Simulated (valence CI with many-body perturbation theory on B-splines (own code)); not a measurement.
Hs⁷⁵⁺: E2, M1 decay

Level of theory: configuration interaction combined with many-body perturbation theory (CI+MBPT): five valence electrons over a frozen Dirac-Fock core [Ar] 3d10, radial functions for each j: 11 s, 11 p, 10 d, 8 f, 5 g, 2 h, with the one-electron correlation potential Σ1, the two-electron term Σ2, the three-electron term Σ3, Breit, model QED; selected CI, second order for the rest, scaled by the run's own slope (own B-spline code, finite nucleus).

The last digits are not significant, and no measured levels were compared; by estimate large intervals hold to a few tenths of a per cent, small ones and those within an open d or f shell to about a per cent. Among the levels kept, up to 2200 cm⁻¹ of a level comes from second order outside the variational space, and about a tenth of that is noise between levels of different J, which matters for small intervals.

Lines 1 to 21 of 21 in falling wavelength, among levels below 16534 × 10³ cm⁻¹, chosen from the decays that carry over 1 % of a level's rate. Wavelengths and rates use the calculated energies. Electric multipoles are in the length gauge with retardation, E1 and E2 with the static RPA response of the core. M1 uses the relativistic operator with retardation. Weak lines are less certain than strong ones. Lines between different terms over intervals too small for the method are left out, as are lines whose strength nearly cancels.

Levels are named by their leading jj configuration (3d3/2^4 stands for four electrons in 3d with j = 3/2), which in mixed levels can hold well under half, so a name can repeat and another be missing. Letters in brackets count levels of one name in rising energy.

```
λ vac (nm)                               Upper                               Lower  Type   A (s⁻¹)  Branch %
     8.710      (4s^2 4p1/2 4p3/2 4d5/2) J=9/2      (4s^2 4p1/2 4p3/2 4d3/2) J=7/2    M1  1.65e+07       1.7
     1.680  (4s^2 4p1/2 4p3/2 4d5/2) J=7/2 [a]          (4s^2 4p1/2^2 4d5/2) J=5/2    M1  2.06e+09      34.4
     1.680  (4s^2 4p1/2 4p3/2 4d5/2) J=7/2 [a]          (4s^2 4p1/2^2 4d5/2) J=5/2    E2  6.40e+07       1.1
     1.657      (4s^2 4p1/2 4p3/2 4d5/2) J=9/2          (4s^2 4p1/2^2 4d5/2) J=5/2    E2  4.67e+08      48.7
     1.649  (4s^2 4p1/2 4p3/2 4d3/2) J=5/2 [a]          (4s^2 4p1/2^2 4d3/2) J=3/2    M1  1.11e+09       2.1
     1.646      (4s^2 4p3/2^2 4d5/2) J=5/2 [a]  (4s^2 4p1/2 4p3/2 4d5/2) J=3/2 [b]    M1  1.21e+09       1.4
     1.645  (4s^2 4p1/2 4p3/2 4d3/2) J=1/2 [a]          (4s^2 4p1/2^2 4d3/2) J=3/2    M1  2.25e+09       4.4
     1.644          (4s^2 4p1/2 4p3/2^2) J=3/2          (4s^2 4p1/2^2 4p3/2) J=3/2    M1  3.55e+09      93.1
     1.644          (4s^2 4p1/2 4p3/2^2) J=3/2          (4s^2 4p1/2^2 4p3/2) J=3/2    E2  2.54e+08       6.7
     1.629      (4s^2 4p1/2 4p3/2 4d3/2) J=7/2          (4s^2 4p1/2^2 4d3/2) J=3/2    E2  5.32e+08       3.6
     1.624          (4s^2 4p1/2 4p3/2^2) J=5/2          (4s^2 4p1/2^2 4p3/2) J=3/2    E2  1.06e+09       1.1
     1.601          (4s^2 4p1/2 4p3/2^2) J=1/2          (4s^2 4p1/2^2 4p3/2) J=3/2    M1  1.87e+09      72.7
     1.601          (4s^2 4p1/2 4p3/2^2) J=1/2          (4s^2 4p1/2^2 4p3/2) J=3/2    E2  6.94e+08      27.0
     1.566      (4s^2 4p3/2^2 4d5/2) J=5/2 [a]  (4s^2 4p1/2 4p3/2 4d5/2) J=7/2 [a]    M1  1.94e+09       2.2
     1.004  (4s 4p1/2^2 4p3/2 4d3/2) J=5/2 [a]          (4s^2 4p1/2^2 4p3/2) J=3/2    E2  3.09e+09       1.5
     1.004      (4s 4p1/2^2 4d3/2 4f5/2) J=9/2          (4s^2 4p1/2^2 4f5/2) J=5/2    E2  5.43e+09       1.5
     1.002          (4s 4p1/2^2 4d3/2^2) J=3/2          (4s^2 4p1/2^2 4d3/2) J=3/2    E2  2.85e+09       1.1
    0.9964      (4s 4p1/2^2 4p3/2 4d3/2) J=7/2          (4s^2 4p1/2^2 4p3/2) J=3/2    E2  5.68e+09       2.7
    0.9942          (4s 4p1/2^2 4d3/2^2) J=5/2          (4s^2 4p1/2^2 4d3/2) J=3/2    E2  1.09e+10       3.8
    0.9843          (4s 4p1/2^2 4d3/2^2) J=1/2          (4s^2 4p1/2^2 4d3/2) J=3/2    E2  7.94e+09       2.6
    0.8179      (4s^2 4p1/2 4p3/2 4f5/2) J=1/2          (4s^2 4p1/2^2 4p3/2) J=3/2    E2  2.04e+10       1.5
```

The run behind this needed 9.1 min (wall time) on one thread of Arm Neoverse N1. The host was shared with other jobs.
